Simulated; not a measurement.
The nuclear charge of the thorium ion Th+ is varied continuously with 89 electrons held in [Rn] 6d1 7s2. Method: Dirac Kohn-Sham, PBE, spin-unpolarised, spherical densities, point nucleus; open shells fill j = l - 1/2 first; computed with a radial shooting solver on a logarithmic mesh with Libxc functionals. By the Hellmann-Feynman theorem dE/dZ = E(electron-nucleus)/Z, the electronic potential at the nucleus.

Z,E (hartree),E(electron-nucleus)/Z (hartree),HOMO,e(HOMO) (eV),<r> HOMO (bohr)
89.5,-26159.3923,-750.211,6d3/2,-5.837,3.060
89.75,-26347.3974,-753.831,6d3/2,-7.761,2.917
90,-26536.3090,-757.464,6d3/2,-9.805,2.798
90.25,-26726.1304,-761.109,7s1/2,-11.797,3.610
90.5,-26916.8646,-764.767,7s1/2,-13.635,3.504
90.75,-27108.5150,-768.438,7s1/2,-15.548,3.407
91,-27301.0849,-772.123,7s1/2,-17.533,3.318

The central difference of E at Z = 90 is -757.466 hartree, to compare with the third column; the second derivative is -14.6 hartree.

Time and hardware: 7 timed runs behind this needed 0.22 to 0.24 s of wall time each (median 0.23 s), on one thread (processor not recorded).
